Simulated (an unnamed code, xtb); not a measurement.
**Two structures of C2H4InK**

Structure a: a singlet given by its coordinates. Structure b: `C=[CH][InH][K]`, a singlet. Both are isolated molecules in the gas phase, relaxed with B3LYP-D3(BJ)/def2-SVP; the shapes shown needn't be the lowest conformers.

a (Å):

```yaml
atoms:
  - { symbol: C, position_ang: [-0.7058, 0.5623, -0.4010] }
  - { symbol: C, position_ang: [-0.2265, -0.6768, -0.6529] }
  - { symbol: In, position_ang: [0.6578, 2.6011, -0.4013] }
  - { symbol: K, position_ang: [0.3314, 0.0720, 2.2572] }
  - { symbol: H, position_ang: [-0.8166, -1.5047, -1.0806] }
  - { symbol: H, position_ang: [0.8402, -0.9317, -0.5035] }
  - { symbol: H, position_ang: [-1.7753, 0.6732, -0.6628] }
  - { symbol: H, position_ang: [1.4776, 2.0316, 1.3880] }
```

Close contacts (Å): C1–C2 1.35, C1–In3 2.45, C1–K4 2.90, C2–K4 3.06, In3–K4 3.68, C1–H7 1.11, C2–H5 1.10, C2–H6 1.11, In3–H8 2.05, K4–H8 2.43.

b (Å):

```xyz
8

C    -2.7599   -0.4023    0.6193
C    -1.7021   -0.8311   -0.0852
In    0.0597    0.5053   -0.4982
K    -0.6189    3.4663    0.9454
H    -2.8077    0.6237    1.0240
H    -3.6424   -1.0201    0.8462
H    -1.7469   -1.8704   -0.4474
H     1.2025   -0.5063   -1.4609
```

Task: Estimate which is lower in electronic energy at CCSD(T)/def2-SVP + ΔMP2/def2-TZVPP, and by roughly how much.

Result: The CCSD(T)/def2-SVP + ΔMP2/def2-TZVPP calculation puts structure a lower, by 7.6 kcal/mol.

Level by level:

| level | geometry | E(b) − E(a) (kcal/mol) | departure from the last row (kcal/mol) | job, with rough time for the two |
| --- | --- | --- | --- | --- |
| B3LYP-D3(BJ)/def2-SVP | B3LYP-D3(BJ)/def2-SVP | +9.9 | +2.3 | optimisation, 4 min |
| HF/def2-SVP | B3LYP-D3(BJ)/def2-SVP | +6.0 | −1.6 | part of the CCSD(T) run |
| MP2/def2-SVP | B3LYP-D3(BJ)/def2-SVP | +5.9 | −1.7 | part of the CCSD(T) run |
| CCSD(T)/def2-SVP | B3LYP-D3(BJ)/def2-SVP | +6.9 | −0.7 | single point |
| CCSD(T)/def2-SVP + ΔMP2/def2-TZVPP | B3LYP-D3(BJ)/def2-SVP | +7.6 |  | single point, 81 s |

None of the levels shown reverses the order. The largest departure from CCSD(T)/def2-SVP + ΔMP2/def2-TZVPP is that of B3LYP-D3(BJ)/def2-SVP, 2.3 kcal/mol. Levels run at GFN2-xTB geometries aren't shown. The last row adds to CCSD(T) the change of the MP2 difference between the two basis sets, here +0.7 kcal/mol.

With harmonic frequencies from B3LYP-D3(BJ)/def2-SVP (ideal gas, rigid rotor, one conformer each, 298.15 K, 1 atm): on the last row, ΔE + ΔZPE = +8.3 kcal/mol. A mode under 50 cm⁻¹ makes harmonic enthalpies and free energies unreliable, so none is given.

The correlated steps freeze 11 core orbitals; the filled d shell of In is correlated; the last core shell of K is correlated, in a basis made for valence electrons. Atoms past krypton carry core potentials in the def2 sets and no spin–orbit term is included. Codes used: unnamed code; the last row on 2 threads of Intel(R) Xeon(R) Processor @ 2.50GHz (Skylake/Cascade Lake) on a shared host.

Cost: 14 timed runs behind this (inputs of 8 atoms), on 2 threads of Intel Xeon at 2.5 GHz (Skylake/Cascade Lake). The machines were shared, so the times are rough. The unnamed code was a development build.
